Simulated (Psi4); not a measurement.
H₂O₄W (SMILES [O]=[W](=[O])([OH])[OH]), singlet, at a GFN2-xTB geometry (such geometries of metal compounds can be far from the true shape) (core potentials on W); M06-2X/def2-SV(P) (Psi4).

A correct input:

The Psi4 input:
```
memory 2 GB

molecule mol {
0 1
  W     0.042452    0.000109    0.006175
  O     1.162274    0.784616   -0.995673
  O     0.834360   -0.779510    1.286108
  O    -0.902059   -1.260752   -0.993861
  H    -1.130461   -2.020306   -1.547347
  O    -1.154125    1.255493    0.694763
  H    -1.534548    2.013491    1.159688
}

set basis def2-sv(p)
set reference rks

energy('m06-2x')
print_variables()
```

It converges to -368.79873 Eh.

Edit:
```diff
-energy('m06-2x')
+energy('m06-x')
 print_variables()
```

**Question.** Predict the outcome of the edited job.

**Answer.** The functional is misspelt as m06-x. The program stops before any SCF cycle: `psi4.driver.p4util.exceptions.MissingMethodError: Method=m06-x is not available for any derivative level. Did you mean? m06l m06-l m052x m05-2x m06 m06-d3 m062x m06-2x m06hf m06-hf m08hx m08-hx`.

Edit:
```diff
 0 1
-  W     0.042452    0.000109    0.006175
-  O     1.162274    0.784616   -0.995673
-  O     0.834360   -0.779510    1.286108
-  O    -0.902059   -1.260752   -0.993861
-  H    -1.130461   -2.020306   -1.547347
-  O    -1.154125    1.255493    0.694763
-  H    -1.534548    2.013491    1.159688
+W     0.08022175    0.00020515    0.01166927
+O     2.19637865    1.48270998   -1.88154919
+O     1.57671140   -1.47306115    2.43039243
+O    -1.70464397   -2.38247522   -1.87812455
+H    -2.13626106   -3.81782482   -2.92406262
+O    -2.18098009    2.37253860    1.31291181
+H    -2.89987631    3.80494603    2.19149330
 }
```

**Question.** Predict the outcome of the edited job.

**Answer.** Coordinates in bohr were typed where the program reads ångström. The run doesn't converge: `Could not converge SCF iterations in 100 iterations.`.

Edit:
```diff
+symmetry d2h
 }
```

**Question.** What does the program do after this edit?

**Answer.** A point group was forced that the molecule lacks. The program stops before any SCF cycle: `Fatal Error: User specified point group (D2h) is not a subgroup of the highest`.

Edit:
```diff
-energy('m06-2x')
+single_point('m06-2x')
 print_variables()
```

**Question.** Predict the outcome of the edited job.

**Answer.** The driver's name is misspelt. The program stops before any SCF cycle: `NameError: name 'single_point' is not defined`.
